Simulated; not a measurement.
Md+, configuration [Rn] 5f13 7f1 (not the ground configuration). Calculated with a radial shooting solver on a logarithmic mesh with Libxc functionals: Dirac Kohn-Sham, PBE, spin-unpolarised, spherical densities, finite nucleus; open shells are shared between the two j in proportion to 2j + 1; Fermi nuclear charge, rms radius 5.89 fm (estimated from 0.836 A^(1/3) + 0.57 fm).

Spin-orbit splittings of the eigenvalues, e(l+1/2) - e(l-1/2), with zeta = 2 splitting/(2l+1) and mean radii in bohr:

shell  occ.  splitting (eV)  zeta (eV)  <r> j=l-1/2  <r> j=l+1/2
2p        6            6158       4106      0.03877      0.05031
3p        6            1453      968.8       0.1188       0.1394
3d       10           277.0      110.8       0.1196       0.1255
4p        6           396.2      264.2       0.2712       0.3103
4d       10           69.94      27.98       0.3037       0.3148
4f       14           19.54      5.584       0.2970       0.3023
5p        6           103.4      68.95       0.5726       0.6547
5d       10           15.23      6.093       0.7142       0.7423
5f       13           2.151     0.6145        1.060        1.102
6p        6           15.63      10.42        1.372        1.655
7f        1        0.005865   0.001676        14.90        14.91

Time and hardware: the calculation behind this took 0.26 s on one thread (processor not recorded).
